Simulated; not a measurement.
Reactions of C$_{2}$H$_{8}$BN, SMILES `BCCN`.

Isolated molecules relaxed with PBE0-D4/def2-TZVP; ΔE leaves out vibrations. CCSD(T)/CBS is the MP2 limit (def2-TZVPP, def2-QZVPP) plus CCSD(T) − MP2 in def2-TZVPP, frozen cores. This one scheme is used for every species. DFT in def2-TZVPP. B3LYP here is the variant with VWN-RPA as its local correlation; programs differ in this. For Ge, Se outer-core shells are correlated without core-valence functions, which leaves a few kJ/mol of doubt a bond. Scalar relativity is left out up to krypton. Each species was taken in one conformer, which may not be the lowest.

```tsv
reaction	CCSD/CBS(def2) (eV)	B3LYP-D4 (eV)	ωB97M-V (eV)	PBE-D4 (eV)	CCSD(T)/CBS(def2) (eV)
`BCCN` + `NB(O)Cl` → `BOB(N)Cl` + `CCN`	-1.26	-1.31	-1.25	-1.21	-1.27
`BCCN` + `N=CCl` → `B/N=C\Cl` + `CCN`	-1.21	-1.40	-1.25	-1.42	-1.23
`BCCN` + `BNC` → `BCN(B)C` + CH₃NH₂	0.36	0.32	0.35	0.33	0.34
`BCCN` + CH₃SH → `BSC` + `CCN`	-1.10	-1.15	-1.11	-1.22	-1.14
`BCCN` + NH₃ → `NCCN` + BH₃	0.82	0.81	0.83	0.88	0.83
`BCCN` + `CC[SiH2]S` → `BC(C)[SiH2]S` + `CCN`	-0.14	-0.17	-0.17	-0.23	-0.18
`BCCN` + `[SiH3][SeH]` → `NC[Se][SiH3]` + `BC`	-0.04	-0.11	-0.08	-0.12	-0.07
`BCCN` + H₂S → `NCCS` + BH₃	0.52	0.51	0.54	0.56	0.51
`BCCN` + `CCBO` → `BCCBO` + `CCN`	0.01	0.01	0.01	0.01	0.01
`BCCN` + `[OH][GeH3]` → `NC[O][GeH3]` + `BC`	0.13	0.03	0.08	0.05	0.12
```

Largest T1 diagnostic: 0.014, for `B/N=C\Cl`.

Wall-clock times of runs on species here (3 to 14 atoms): PBE-D4/def2-TZVPP single point (25 runs), 0.2 to 6.5 s each; PBE0-D4/def2-TZVP vibrational analysis (22 runs), 2.9 s to 4 min each. They ran on 2 to 4 threads of various AMD EPYC, Arm Neoverse and Intel Xeon processors (where recorded). Some hosts were shared, so the times are rough. The program was a development build.
